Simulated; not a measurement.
Ionisation ladder of seaborgium, from Sg to Sg14+. Each ion is in the ground configuration listed by NIST, and IE = E(next ion) - E(this ion). Calculated with a radial shooting solver on a logarithmic mesh with Libxc functionals: scalar-relativistic Kohn-Sham, exchange-only LDA, spin-polarised, spherical densities, point nucleus; open shells are filled with parallel spins first (spin-orbit coupling, left out, can overturn this in heavy ions).

| species | configuration | E (hartree) | IE, Delta-SCF (eV) | IE, NIST (eV) | kind | error (eV) |
|---|---|---|---|---|---|---|
| Sg | [Rn] 5f14 6d4 7s2 | -40503.2576 | 7.538 | 7.8 | semi-emp. | -0.262 |
| Sg+ | [Rn] 5f14 6d3 7s2 | -40502.9806 | 15.481 | 17.1 | semi-emp. | -1.619 |
| Sg2+ | [Rn] 5f14 6d3 7s1 | -40502.4116 | 26.246 | 25.8 | semi-emp. | +0.446 |
| Sg3+ | [Rn] 5f14 6d3 | -40501.4471 | 34.503 | 35.5 | semi-emp. | -0.997 |
| Sg4+ | [Rn] 5f14 6d2 | -40500.1792 | 45.631 | 47.2 | semi-emp. | -1.569 |
| Sg5+ | [Rn] 5f14 6d1 | -40498.5023 | 57.316 | 59.3 | semi-emp. | -1.984 |
| Sg6+ | [Rn] 5f14 | -40496.3959 | 107.86 | 109 | theory | -1.1 |
| Sg7+ | [Rn] 5f13 | -40492.4323 | 129.75 | 122 | theory | +7.7 |
| Sg8+ | [Rn] 5f12 | -40487.6642 | 152.52 | 152 | theory | +0.5 |
| Sg9+ | [Rn] 5f11 | -40482.0593 | 176.10 | 170 | theory | +6.1 |
| Sg10+ | [Rn] 5f10 | -40475.5876 | 200.45 | 200 | theory | +0.5 |
| Sg11+ | [Rn] 5f9 | -40468.2212 | 225.51 | 224 | theory | +1.5 |
| Sg12+ | [Rn] 5f8 | -40459.9338 | 251.25 | 251 | theory | +0.3 |
| Sg13+ | [Rn] 5f7 | -40450.7005 | 284.49 | 285 | theory | -0.5 |
| Sg14+ | [Rn] 5f6 | -40440.2456 | 311.97 | 306 | theory | +6.0 |

Reference values: NIST Atomic Spectra Database (exp. = measured, semi-emp. = semi-empirical, theory = theoretical value adopted there). The ionisation energy per charge of the ion left behind rises most, in proportion, at Sg6+ ([Rn] 5f14), from 9.553 to 15.408 eV. Against the entries that are not theoretical the mean signed error is -3.4 % and the largest -9.5 %. Open shells are spherical and high-spin; term and fine-structure splittings are not resolved. Spin-orbit splitting is averaged out at the scalar-relativistic level.

Timing: 16 timed runs behind this needed 0.37 to 0.45 s of wall time each (median 0.39 s), on one thread (processor not recorded).
